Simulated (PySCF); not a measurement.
# How the electrostatic solvation energy scales with the dielectric constant

System: CH₄GeOS (SMILES C[O][Ge][SH]), singlet, at a GFN2-xTB geometry. Level: PySCF with PBE0/6-31G. Sums are taken with unrounded values, so a last digit can differ.

IEF-PCM at a fixed geometry gives E(solvent) - E(gas) = -6.73 kcal/mol in water (ε = 78.3553). Other solvents: acetonitrile (ε = 35.688), 2-propanol (ε = 19.264), chloroform (ε = 4.7113).

Question: Estimate the other solvents by scaling with f(ε) = (ε - 1)/(2ε + 1) (Onsager, for a dipole).

Answer: f = 0.4905 for water; each estimate is -6.73 × f(ε)/0.4905.
| solvent | f(ε) | estimate (kcal/mol) | IEF-PCM run (kcal/mol) |
|---|---|---|---|
| acetonitrile | 0.4793 | -6.58 | -6.54 |
| 2-propanol | 0.4621 | -6.34 | -6.24 |
| chloroform | 0.3561 | -4.89 | -4.54 |
The scaling leaves out higher multipoles, the cavity's shape and the solute's polarisation. Cavity and dispersion terms are in neither column.
